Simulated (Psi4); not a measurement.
C$_{4}$H$_{9}$, doublet, geometry from GFN2-xTB. Base run: B3LYP/3-21G run with Psi4 1.11.

Input for Psi4:
```
memory 2 GB

molecule mol {
0 2
C     0.637305    1.870053   -0.013944
C     0.720085    0.402568   -0.007129
C    -0.680967   -0.259710    0.006131
C    -0.578777   -1.778271    0.013066
H    -1.570814   -2.224755    0.022342
H     0.521816    2.413063    0.904085
H     0.508790    2.403784   -0.935675
H    -0.039361   -2.121966    0.893137
H    -0.051852   -2.130863   -0.871042
H     1.245726    0.047094   -0.897555
H     1.258307    0.056056    0.879305
H    -1.235493    0.070423   -0.874191
H    -1.222996    0.079324    0.890842
}

set {
  basis 3-21g
  reference uks
}

energy('b3lyp')
print_variables()
```

Variants of this job, named by their change:

```
change                        ΔE vs base (mEh)  SCF cycles  grid points  basis functions
----------------------------  ----------------  ----------  -----------  ---------------
base                                     0.000           9       276116               54
scf_type = dfdirj+link                  -0.027           9       276116               54
guess = sapgau                           0.000          10       276116               54
soscf = true                             0.000           6       276116               54
df_basis_scf = cc-pvqz-jkfit             0.092           9       276116               54
basis_guess = sto-3g                     0.000           8       276116               54
e_convergence = 1e-8                     0.000           9       276116               54
dft_radial_scheme = becke                0.000           9       243184               54
dft_radial_points = 35                  -0.059           9       131261               54
level_shift = 1.0                        0.000           8       276116               54
dft_spherical_points = 434              -0.017           9       396375               54
dft_spherical_points = 974              -0.014           9       888375               54
guess = core                             0.000          14       276116               54
```

Open shells are given as the SCF converged; they aren't shown to be the lowest states, and a large step between rows can be another state.
